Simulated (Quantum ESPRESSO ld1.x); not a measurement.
Values are calculated unless marked as measured or tabulated.
All-electron atom: the lawrencium ion Lr51+ in [Kr] 4d10 4f6.

Code: ld1.x of Quantum ESPRESSO 7.5. Model: scalar-relativistic Kohn-Sham, PBEsol, spin-unpolarised, spherical densities, point nucleus.

Energy parts (eV):
total: -974355.5
kinetic: 1231778.7
electron-nucleus: -2411511.1
Hartree: 218269.6
exchange-correlation: -12892.8

Orbitals (lengths in bohr, moments of r in powers of bohr):
[
 {"orbital": "1s", "occ.": "2", "eigenvalue (eV)": "-156698", "<r>": "0.01138", "<r^4>": "1.032e-07"},
 {"orbital": "2s", "occ.": "2", "eigenvalue (eV)": "-32574.2", "<r>": "0.04776", "<r^4>": "0.00001329"},
 {"orbital": "2p", "occ.": "6", "eigenvalue (eV)": "-26207.1", "<r>": "0.04633", "<r^4>": "0.00001402"},
 {"orbital": "3s", "occ.": "2", "eigenvalue (eV)": "-10228.0", "<r>": "0.1233", "<r^4>": "0.0004598"},
 {"orbital": "3p", "occ.": "6", "eigenvalue (eV)": "-8499.56", "<r>": "0.1303", "<r^4>": "0.0006062"},
 {"orbital": "3d", "occ.": "10", "eigenvalue (eV)": "-7291.11", "<r>": "0.1192", "<r^4>": "0.0004715"},
 {"orbital": "4s", "occ.": "2", "eigenvalue (eV)": "-4300.91", "<r>": "0.2559", "<r^4>": "0.007655"},
 {"orbital": "4p", "occ.": "6", "eigenvalue (eV)": "-3706.58", "<r>": "0.2770", "<r^4>": "0.01072"},
 {"orbital": "4d", "occ.": "10", "eigenvalue (eV)": "-3233.51", "<r>": "0.2795", "<r^4>": "0.01176"},
 {"orbital": "4f", "occ.": "6", "eigenvalue (eV)": "-2804.51", "<r>": "0.2589", "<r^4>": "0.009164"},
 {"orbital": "5s", "occ.": "0", "eigenvalue (eV)": "-2323.27", "<r>": "0.4574", "<r^4>": "0.07325"},
 {"orbital": "5p", "occ.": "0", "eigenvalue (eV)": "-2074.06", "<r>": "0.4935", "<r^4>": "0.1003"}
]

The highest occupied level is 4f at -2804.5 eV. Summed over all electrons, <r^2> = 2.360 bohr^2, which gives a Langevin (diamagnetic) susceptibility term of -1.87 x 10^-6 cm^3/mol. For comparison, the ionisation energy in NIST's Atomic Spectra Database is 2780 eV (theoretical). In exact Kohn-Sham theory the highest level is minus the ionisation energy, but local and semilocal functionals leave it too shallow, through self-interaction and a potential that decays too fast; potentials with the right tail come closer.

Beside tabulated values, note that spin-unpolarised runs miss the spin-polarisation part of the exchange energy of open shells, and scalar-relativistic runs lack spin-orbit coupling.

Run time: the calculation behind this needed 0.79 s on one thread (processor not recorded).
